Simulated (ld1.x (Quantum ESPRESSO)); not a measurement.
## Building the TM semilocal potential for Cu (PBE, scalar-relativistic).

```json
{
  "Element": "copper (Cu)",
  "Generator": "ld1.x (Quantum ESPRESSO) 7.5",
  "Type": "norm-conserving Troullier–Martins (semilocal form)",
  "Functional": "PBE",
  "Relativity": "scalar-relativistic",
  "Frozen core": "[Ne]",
  "Valence charge": "19",
  "Reference configuration": "3s2 3p6 3d10 4s1 4p0",
  "Partial waves": "3s (bound): rc 1.20 bohr; 3d (bound): rc 0.85 bohr; 3p (bound): rc 1.00 bohr",
  "Local potential": "the p channel",
  "Core correction": "Bessel-smoothed model core, default radius (core density twice the valence density)"
}
```

Occupied shells without a wave of their own: 4s. They enter only through the test configuration that unscreens the potential, and ld1.x also counts them in the model core charge.

All-electron outer shells of the reference configuration (PBE, scalar-relativistic, ld1.x):

```
shell  level (eV)  outermost node (bohr)  outermost maximum (bohr)
   2s    -1062.47                   0.07                      0.20
   2p     -916.98                      –                      0.16
   3s     -114.70                   0.29                      0.61
   3p      -72.14                   0.26                      0.62
   3d       -5.04                      –                      0.60
   4s       -4.61                   0.89                      2.27
   4p       -0.70                   0.97                      3.65
```

Estimate the cutoffs (Ry, on a coarse ladder) from which the occupation-weighted sum of valence levels, in a spherical-Bessel basis at the reference potential, stays within 10 and 1 mRy of its value at 400 Ry.

300 Ry and over 300 Ry.

Which valence shell sets the plane-wave cutoff?

3d: its level needs 300 Ry to come within 1 mRy, against 100 Ry for 3s.

Tests: 3s2 3p6 3d10 4s0 4p0; 3s2 3p6 3d9 4s0 4p0; 3s2 3p6 3d8 4s0 4p0; 3s2 3p6 3d9 4s1 4p1; 3s2 3p6 3d10 4s0 4p1; 3s2 3p6 3d10 4s0.5 4p0; 3s1 3p6 3d10 4s1 4p0. Which has the largest error in its energy relative to the reference configuration, and how large is it?

3s2 3p6 3d8 4s0 4p0, with -3282 meV (all-electron minus pseudo) on +68.50 eV.

ld1.x takes every shell without a wave as core, so the model core holds the 4s electrons as well and exchange and correlation see them twice. This cancels in the reference configuration, but the file is broken for other ones, and its errors say nothing about a proper core correction.

Time and hardware: the run behind this took 1.5 s of wall time on one thread (processor not recorded).
